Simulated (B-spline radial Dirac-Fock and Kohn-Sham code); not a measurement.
**Two-hole binding energies of Pa⁶⁺**

System: the Pa⁶⁺ ion, [Xe] 4f14 5d10 6s2 6p5.

Method: ΔSCF Dirac-Fock with Breit, self-energy and vacuum polarisation, finite nucleus, configuration average. Computed with a radial finite-basis atomic code. U is the two-hole binding energy less the two single-hole energies, the effective repulsion of the holes after relaxation. Each two-hole energy is an average over J within one jj subconfiguration.

```
          holes  E(a) (eV)  E(b) (eV)  E(ab) (eV)  U (eV)
           1s⁻²   112673.8   112673.8    227336.5  1989.0
   1s⁻¹ 3p1/2⁻¹   112673.8     5092.4    117956.8   190.6
   1s⁻¹ 3p3/2⁻¹   112673.8     4262.1    117086.1   150.3
   1s⁻¹ 3d5/2⁻¹   112673.8     3524.6    116335.2   136.8
           2s⁻²    21195.0    21195.0     42709.4   319.4
   2s⁻¹ 2p3/2⁻¹    21195.0    16811.3     38280.5   274.2
2p1/2⁻¹ 2p3/2⁻¹    20393.8    16811.3     37541.4   336.3
   2s⁻¹ 3d3/2⁻¹    21195.0     3691.7     25028.1   141.4
   2s⁻¹ 3d5/2⁻¹    21195.0     3524.6           ?       ?
2p3/2⁻¹ 3d5/2⁻¹    16811.3     3524.6     20468.3   132.3
3d3/2⁻¹ 3d5/2⁻¹     3691.7     3524.6      7323.0   106.7
        3d5/2⁻²     3524.6     3524.6      7152.8   103.6
        5p1/2⁻²      327.2      327.2       681.4    27.1
5d3/2⁻¹ 5d5/2⁻¹      177.5      169.9       369.4    22.0
```

**Question.** Give the missing two-hole energy and U.

**Answer.** E(ab) = 24853.8 eV and U = 134.2 eV.

Run: 85 s of CPU time on 1 thread of Intel(R) Xeon(R) Platinum 8488C (shared host), peak memory 0.61 GiB.
